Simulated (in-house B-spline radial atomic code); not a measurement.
**Ionising the actinium ion Ac⁴⁺ with different functionals**

Computed with an all-electron radial atomic-structure program (B-spline basis): four-component Dirac-Coulomb Hamiltonian, Fermi nucleus of rms radius 5.66974 fm, spin-restricted, spherical fractional occupations for the functionals. The ionisation energy is the difference of two self-consistent energies, [Xe] 4f14 5d10 6s2 6p5 → [Xe] 4f14 5d10 6s2 6p4, without Breit or QED terms; ε is the level of the shell that loses the electron (mean over j). The electron is taken from both j subshells in proportion to 2j + 1, so the result is a j average, not the step between ground levels.

Hybrids are left out here: with spherical fractional occupations of an open shell their exact exchange keeps a self-interaction that integer-occupation calculations don't have.

| method | rung | ΔSCF (eV) | -ε(6p) (eV) |
| --- | --- | --- | --- |
| LDA VWN5 | LDA | 59.11 | 53.25 |
| relativistic LDA | LDA | 59.04 | 53.18 |
| LDA PW92 | LDA | 59.10 | 53.24 |
| LDA exchange-only | LDA | 57.56 | 51.71 |
| PBE | GGA | 58.80 | 52.97 |
| PBEsol | GGA | 58.88 | 53.03 |
| BLYP | GGA | 58.63 | 52.77 |
| RPBE | GGA | 58.74 | 52.91 |
| PW91 | GGA | 58.89 | 53.05 |
| BP86 | GGA | 58.95 | 53.10 |
| AM05 | GGA | 58.88 | 53.03 |
| OLYP | GGA | 58.86 | 53.03 |

Problem. How do they compare with the NIST value?

Solution. NIST lists 55 eV ± 1.9 (tabulated theory, ground level to ground level). Errors run from +2.56 to +4.11 eV. The correlated functionals all miss on the same side by more than they spread, so the cause is common to them (Breit-QED terms, spin polarisation, the choice among j levels, multiplet and fine-structure energies, or a listed next ion that isn't the cheapest removal here) and closeness doesn't rank the functionals.

Time and hardware: 12 timed runs behind this took 2 to 2.4 s of wall time each (median 2.1 s), on one thread (processor not recorded).
